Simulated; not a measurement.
Question: Species: Rf3+. Configuration: [Rn] 5f14 7s0.5 6d0.5 (fractional occupations, a model configuration). Calculated with a radial shooting solver on a logarithmic mesh with Libxc functionals: Dirac Kohn-Sham, revPBE, spin-unpolarised, spherical densities, finite nucleus; open shells fill j = l - 1/2 first; Fermi nuclear charge, rms radius 5.95 fm (estimated from 0.836 A^(1/3) + 0.57 fm).

Spin-orbit splittings of the eigenvalues, e(l+1/2) - e(l-1/2), with zeta = 2 splitting/(2l+1) and mean radii in bohr:

| shell | occ. | splitting (eV) | zeta (eV) | <r> j=l-1/2 | <r> j=l+1/2 |
|---|---|---|---|---|---|
| 2p | 6 | 7191 | 4794 | 0.03662 | 0.04863 |
| 3p | 6 | 1709 | 1139 | 0.1130 | 0.1344 |
| 3d | 10 | 317.5 | 127.0 | 0.1151 | 0.1211 |
| 4p | 6 | 472.0 | 314.7 | 0.2575 | 0.2977 |
| 4d | 10 | 81.68 | 32.67 | 0.2903 | 0.3016 |
| 4f | 14 | 23.21 | 6.631 | 0.2826 | 0.2879 |
| 5p | 6 | 126.4 | 84.23 | 0.5392 | 0.6224 |
| 5d | 10 | 18.45 | 7.381 | 0.6732 | 0.7008 |
| 5f | 14 | 2.999 | 0.8567 | 0.9232 | 0.9511 |
| 6p | 6 | 20.84 | 13.90 | 1.253 | 1.507 |
| 6d | 0.5 | ? | ? | 2.084 | 2.193 |

Estimate the 6d splitting.

Answer: 1.471 eV (zeta = 0.5884 eV).

Cost: the run behind this took 0.22 s of wall time on one thread (processor not recorded).
